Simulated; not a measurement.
Reactions of `Cl[CH2][AlH][Cl]`.

Computed with an electronic-structure code on PBE0-D4/def2-TZVP structures; ΔE is electronic, products minus reactants. CCSD(T)/CBS is the MP2 limit (def2-TZVPP, def2-QZVPP) plus CCSD(T) − MP2 in def2-TZVPP, frozen cores. This one scheme is used for every species, atoms too. DFT in def2-TZVPP. Open shells (•) are unrestricted, without spin–orbit coupling. Spin–orbit coupling would lower the free atoms: a little for Al, C, Cl. def2 core potentials past Kr. Bonds to Cd are less sure, by a few kJ/mol each and by 10 to 20 or more in all where they break to atoms, as the def2 sets lack core-valence functions. Each species was taken in one conformer, which may not be the lowest. Close contacts that the SMILES don't draw, and that count in the energies: Al···Cl 2.46 Å in `Cl[CH2][AlH][Cl]`; Cl···Al 2.55 Å in `C[O][AlH][CH2]Cl`.

```tsv
reaction	HF/CBS(def2) (kcal/mol)	CCSD/CBS(def2) (kcal/mol)	PBE-D4 (kcal/mol)	MP2/CBS(def2) (kcal/mol)	CCSD(T)/CBS(def2) (kcal/mol)
`Cl[CH2][AlH][Cl]` + H₂ → `[AlH2][CH2]Cl` + HCl	35.9	39.0	39.9	42.6	40.3
`Cl[CH2][AlH][Cl]` + H₂ → `[AlH2][Cl]` + `CCl`	-11.2	-4.2	-1.2	-1.1	-2.5
`Cl[CH2][AlH][Cl]` + SiH₄ → `[SiH3][CH2][AlH][Cl]` + HCl	-16.8	-18.3	-16.4	-18.8	-17.9
`Cl[CH2][AlH][Cl]` → Al• + C• + 2 Cl• + 3 H•	397.9	523.4	537.0	543.7	532.2
`Cl[CH2][AlH][Cl]` + `C[O][Cd][OH]` → `C[O][AlH][CH2]Cl` + `[OH][Cd][Cl]`	-27.4	-22.6	-18.3	-21.0	-21.4
`Cl[CH2][AlH][Cl]` + `OBS` → `SB[O][AlH][Cl]` + `CCl`	-40.3	-34.6	-29.7	-33.8	-33.3
`Cl[CH2][AlH][Cl]` + `FC[SiH2]F` → `FC[SiH](F)CCl` + `[AlH2][Cl]`	0.4	1.1	1.9	1.7	1.5
`Cl[CH2][AlH][Cl]` + `O[SiH3]` → `[SiH3]O[CH2][AlH][Cl]` + HCl	13.0	11.3	9.7	12.6	11.2
`Cl[CH2][AlH][Cl]` + CH₃OH → `C[O][AlH][CH2]Cl` + HCl	9.2	8.7	8.7	9.1	8.6
`Cl[CH2][AlH][Cl]` → `[Cl][AlH][Cl]` + `[CH2]` (triplet)	21.2	56.7	64.7	62.2	60.3
```

Largest T1 diagnostic: 0.018, for Al•.

Wall-clock times of runs on species here (2 to 11 atoms): PBE-D4/def2-TZVPP single point (20 runs), 0.1 to 7 s each; PBE0-D4/def2-TZVPP single point (20 runs), 0.05 to 8.5 s each; CCSD(T)/def2-QZVPP single point (8 runs), 0.15 to 87 s each; CCSD(T)/def2-TZVPP single point (20 runs), 0.1 s to 6.2 min each; MP2/def2-QZVPP single point (12 runs), 4.2 to 47 s each; PBE0-D4/def2-TZVP vibrational analysis (18 runs), 0.15 s to 5.2 min each. They ran on 2 to 4 threads of various AMD EPYC, Arm Neoverse and Intel Xeon processors (where recorded). Some hosts were shared with other jobs. The program was a development build.
